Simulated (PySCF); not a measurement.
Compound: C2H4FSi (doublet state).
Z-matrix (Å and degrees, GFN2-xTB geometry), rows numbered from 1:
```
C 
C   1  1.2901
Si  2  1.8287  1  158.61
F   3  1.6122  2  106.13  1  -123.42
H   1  1.0849  2  122.43  3  -177.19
H   1  1.0890  2  124.10  3     3.28
H   3  1.4618  2  116.72  1    -9.13
H   3  1.4561  2  109.69  1   122.29
```

The hyperfine couplings belong to this conformer and change with its torsions.

The species is `C=[C][SiH2]F` [radical].

Method: PySCF 2.14.0, UKS B3LYP, pcH-1 on C F H Si, non-relativistic, mean-field spin-orbit, GIAO. Isolated species at its GFN2-xTB geometry (one conformer only). A GFN2-xTB geometry isn't a minimum of the functional, and hyperfine couplings can be far from their values at a DFT geometry. No stability test was run, so a lower SCF solution isn't excluded.

Task: Give the principal g shifts and their parts.

Result: 
```
                    Δg (ppm)     1     2     3
relativistic mass correction  -127  -127  -127
            gauge correction    25    11    16
   orbital Zeeman/spin–orbit  -534  -182   606
                       total  -637  -299   494
```

So g = 2.00168, 2.00202, 2.00281 and g_iso = 2.00217; the tensor is rhombic: the two nearest values differ by 30 % of g3 − g1. Axes: g1 points within 3° of the C1–C2 bond.

Task: Average each term over the three axes. Which is largest in size?

Result: The mass correction -127, the orbital-Zeeman/spin–orbit term -37 and the gauge correction 17 ppm, for a total of -147 ppm. The mass correction is the largest in size. The mass correction is the same along every axis, so the anisotropy comes from the other two: their spans along these axes are 14 (gauge) and 1139 ppm (orbital Zeeman/spin–orbit).

Task: At 94.41 GHz, how far is the centre of the isotropic spectrum from where a free electron (g = 2.002319) resonates?

Result: B = hν/(g μB) with μB/h = 13.99624 MHz/mT gives 3368.78 mT for the free electron and 3369.03 mT at g_iso, 0.25 mT higher.

Task: In a frozen sample, at which fields do the three g values resonate at 9.5, 34, 94 and 263 GHz (hyperfine left aside), and which band first spreads them over more than twice a line width of 1.0 mT?

Result: 
```tsv
band	GHz	B(g3) mT	B(g2) mT	B(g1) mT	spread mT
X	9.5	338.90	339.03	339.09	0.19
Q	34.0	1212.91	1213.39	1213.59	0.69
W	94.0	3353.33	3354.65	3355.22	1.89
J	263.0	9382.18	9385.90	9387.48	5.30
```

The spread grows in proportion to the frequency. J band is the first where it exceeds 2.0 mT.

Largest spin populations (Mulliken): C2 (+0.98), C1 (-0.18), H6 (+0.08) and H5 (+0.07). C2 is the only atom above +0.15. The positive populations add up to 1.18 and the negative ones to -0.18, together 2S = 1.

The HOMO–LUMO gaps are 5.20 eV among the α and 5.49 eV among the β orbitals.

Time: 13 s (grids of density and orbitals included); peak memory 0.58 GiB. Hardware: Intel Xeon Platinum 8488C, one thread, no GPU (shared host).
